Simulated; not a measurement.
Cost and result for the atomization energy of `O=C([SiH3])O[SiH3]` (11 atoms, 10 bonds).

```xyz
11

O    -1.3726    0.0851    0.7086
C    -0.3456   -0.3309    0.2340
Si    0.1233   -2.1938    0.2783
O     0.5393    0.4834   -0.3581
Si    0.1508    2.1382   -0.4136
H     0.1574   -2.5919    1.7054
H    -0.9541   -2.9218   -0.4328
H     1.4355   -2.4313   -0.3674
H     0.0387    2.6897    0.9543
H     1.3155    2.7207   -1.1163
H    -1.0883    2.3527   -1.1924
```

Total charge 0; spin multiplicity 1. The structure was optimised at the PBE0-D4/def2-TZVP level. Program: an electronic-structure code. All runs use 4 threads of an Arm Neoverse V1 on a shared host. Times are those of one run each, without the atoms' runs, and a repeat can differ threefold. Electronic energies, without spin–orbit coupling; frozen cores. CCSD(T)/CBS adds CCSD(T) − MP2 in def2-TZVPP to the MP2 limit, and its time is that of the two runs behind it. T1 = 0.016. B3LYP takes the VWN-RPA correlation (the form of Gaussian; ORCA's B3LYP/G).

CCSD(T)/CBS is a level of theory with its own doubt, some kJ/mol a heavy atom from the limit and from the frozen cores, so smaller differences don't rank the functionals.

```json
{"level": "PBE-D4/def2-TZVPP (with forces)", "functions": "261", "wall time": "2.5 s", "atomization (kJ/mol)": "3965.9", "difference from CCSD(T)/CBS": "40.9", "per bond": "4.1"}
{"level": "PBE0-D4/def2-TZVPP", "functions": "261", "wall time": "3.4 s", "atomization (kJ/mol)": "3881.0", "difference from CCSD(T)/CBS": "-44.0", "per bond": "-4.4"}
{"level": "r2SCAN-D4/def2-TZVPP (with forces)", "functions": "261", "wall time": "5 s", "atomization (kJ/mol)": "3928.3", "difference from CCSD(T)/CBS": "3.3", "per bond": "0.3"}
{"level": "B3LYP-D4/def2-TZVPP (with forces)", "functions": "261", "wall time": "5.5 s", "atomization (kJ/mol)": "3914.7", "difference from CCSD(T)/CBS": "-10.3", "per bond": "-1.0"}
{"level": "B2PLYP/def2-TZVPP", "functions": "261", "wall time": "6 s", "atomization (kJ/mol)": "3875.3", "difference from CCSD(T)/CBS": "-49.7", "per bond": "-5.0"}
{"level": "ωB97X-V/def2-TZVPP", "functions": "261", "wall time": "8.5 s", "atomization (kJ/mol)": "3946.2", "difference from CCSD(T)/CBS": "21.2", "per bond": "2.1"}
{"level": "ωB97M-V/def2-TZVPP (with forces)", "functions": "261", "wall time": "13 s", "atomization (kJ/mol)": "3931.0", "difference from CCSD(T)/CBS": "6.0", "per bond": "0.6"}
{"level": "MP2/def2-QZVPP", "functions": "491", "wall time": "26 s", "atomization (kJ/mol)": "3944.0", "difference from CCSD(T)/CBS": "19.0", "per bond": "1.9"}
{"level": "CCSD(T)/def2-TZVPP", "functions": "261", "wall time": "2.7 min", "atomization (kJ/mol)": "3814.2", "difference from CCSD(T)/CBS": "-110.8", "per bond": "-11.1"}
{"level": "CCSD(T)/CBS(def2)", "functions": "–", "wall time": "3.2 min", "atomization (kJ/mol)": "3925.0", "difference from CCSD(T)/CBS": "0.0", "per bond": "0.0"}
```

The D4 term adds +37.6 kJ/mol with B3LYP and +19.7 kJ/mol with PBE0; it sums over pairs of atoms, weighted by their polarisabilities, and B3LYP, whose exchange is more repulsive, gets the larger term. In def2-TZVPP, CCSD(T) changes the Hartree–Fock value by +1002.3 kJ/mol (the triples alone add +63.2 kJ/mol) and MP2 changes it by +1065.6 kJ/mol; breaking electron pairs costs correlation energy, which Hartree–Fock lacks. From PBE to PBE0 (25 % exact exchange), in def2-TZVPP and without D4, the atomization energy moves by −81.3 kJ/mol: exact exchange takes away binding that semilocal exchange gives to molecules.
